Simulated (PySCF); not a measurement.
K (SMILES [K]), doublet.

PySCF was given this input:
```python
from pyscf import gto, scf

mol = gto.M(
    atom='''
K     0.000000    0.000000    0.000000
''',
    basis='6-311g**',
    charge=0,
    spin=1,
    verbose=4,
)

mf = scf.UHF(mol)
mf.kernel()
```

**Question.** What does this run give for the dipole moment, number of basis functions, <S^2>, total energy?

**Answer.** 
```yaml
dipole_moment: 0.00 D
number_of_basis_functions: 39
"<S^2>": 0.750
total_energy: -599.1490 Eh
```

These values belong to the state on which the SCF converged, which isn't shown to be the lowest.
